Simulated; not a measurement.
Results of a calculation; reference values are marked as such.
Ionisation ladder of francium, from Fr XII to Fr XXI. Each ion is in the ground configuration listed by NIST, and IE = E(next ion) - E(this ion). Code: a radial shooting solver on a logarithmic mesh with Libxc functionals. Model: Dirac Kohn-Sham, PBE, spin-unpolarised, spherical densities, finite nucleus; open shells fill j = l - 1/2 first; Fermi nuclear charge, rms radius 5.6951 fm.

Fr XII: configuration [Xe] 4f14 5d8; IE, Delta-SCF (eV) 223.87; -e(HOMO) (eV) 212.63; HOMO 5d5/2; <r> HOMO (bohr) 0.976; IE, NIST (eV) 222; kind theory; error (eV) +1.8
Fr XIII: configuration [Xe] 4f14 5d7; IE, Delta-SCF (eV) 246.68; -e(HOMO) (eV) 235.19; HOMO 5d5/2; <r> HOMO (bohr) 0.961; IE, NIST (eV) 245; kind theory; error (eV) +1.7
Fr XIV: configuration [Xe] 4f14 5d6; IE, Delta-SCF (eV) 269.99; -e(HOMO) (eV) 258.26; HOMO 5d5/2; <r> HOMO (bohr) 0.947; IE, NIST (eV) 269; kind theory; error (eV) +1.0
Fr XV: configuration [Xe] 4f14 5d5; IE, Delta-SCF (eV) 293.76; -e(HOMO) (eV) 281.80; HOMO 5d5/2; <r> HOMO (bohr) 0.934; IE, NIST (eV) 293; kind theory; error (eV) +0.8
Fr XVI: configuration [Xe] 4f14 5d4; IE, Delta-SCF (eV) 324.90; -e(HOMO) (eV) 312.48; HOMO 5d3/2; <r> HOMO (bohr) 0.902; IE, NIST (eV) 324; kind theory; error (eV) +0.9
Fr XVII: configuration [Xe] 4f14 5d3; IE, Delta-SCF (eV) 350.04; -e(HOMO) (eV) 337.40; HOMO 5d3/2; <r> HOMO (bohr) 0.890; IE, NIST (eV) 349; kind theory; error (eV) +1.0
Fr XVIII: configuration [Xe] 4f14 5d2; IE, Delta-SCF (eV) 375.59; -e(HOMO) (eV) 362.74; HOMO 5d3/2; <r> HOMO (bohr) 0.879; IE, NIST (eV) 375; kind theory; error (eV) +0.6
Fr XIX: configuration [Xe] 4f14 5d1; IE, Delta-SCF (eV) 401.55; -e(HOMO) (eV) 388.50; HOMO 5d3/2; <r> HOMO (bohr) 0.868; IE, NIST (eV) 400; kind theory; error (eV) +1.5
Fr XX: configuration [Xe] 4f14; IE, Delta-SCF (eV) 513.38; -e(HOMO) (eV) 499.21; HOMO 5p3/2; <r> HOMO (bohr) 0.796; IE, NIST (eV) 530; kind theory; error (eV) -16.6
Fr XXI: configuration [Kr] 4d10 4f14 5s2 5p5; IE, Delta-SCF (eV) 541.91; -e(HOMO) (eV) 527.60; HOMO 5p3/2; <r> HOMO (bohr) 0.789; IE, NIST (eV) 560; kind theory; error (eV) -18.1

Reference values: NIST Atomic Spectra Database (exp. = measured, semi-emp. = semi-empirical, theory = theoretical value adopted there). The ionisation energy per charge of the ion left behind rises most, in proportion, at Fr XX ([Xe] 4f14), from 21.134 to 25.669 eV. Spin polarisation and multiplet splitting are left out, so open shells lie too high by an amount that depends on their filling.

Beside tabulated values, note that spin-unpolarised runs miss the spin-polarisation part of the exchange energy of open shells.

Time and hardware: 11 timed runs behind this took 0.13 to 2.8 s of wall time each (median 0.14 s), on one thread (processor not recorded).
